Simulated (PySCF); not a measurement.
How the electrostatic solvation energy scales with the dielectric constant

System: C4H11BO (SMILES CCB(C)OC), singlet, geometry from GFN2-xTB. Level: HF/6-31G run with PySCF. Sums are taken with unrounded values, so a last digit can differ.

IEF-PCM at a fixed geometry gives E(solvent) - E(gas) = -3.71 kcal/mol in acetonitrile (ε = 35.688). Other solvents: methanol (ε = 32.613), dichloromethane (ε = 8.93), tetrahydrofuran (ε = 7.4257).

Estimate the other solvents by scaling with f(ε) = (ε - 1)/(2ε + 1) (Onsager, for a dipole).

f = 0.4793 for acetonitrile; each estimate is -3.71 × f(ε)/0.4793.
| solvent | f(ε) | estimate (kcal/mol) | IEF-PCM run (kcal/mol) |
|---|---|---|---|
| methanol | 0.4774 | -3.69 | -3.69 |
| dichloromethane | 0.4205 | -3.25 | -3.17 |
| tetrahydrofuran | 0.4054 | -3.13 | -3.04 |
The scaling leaves out higher multipoles, the cavity's shape and the solute's polarisation. Cavity and dispersion terms are in neither column.
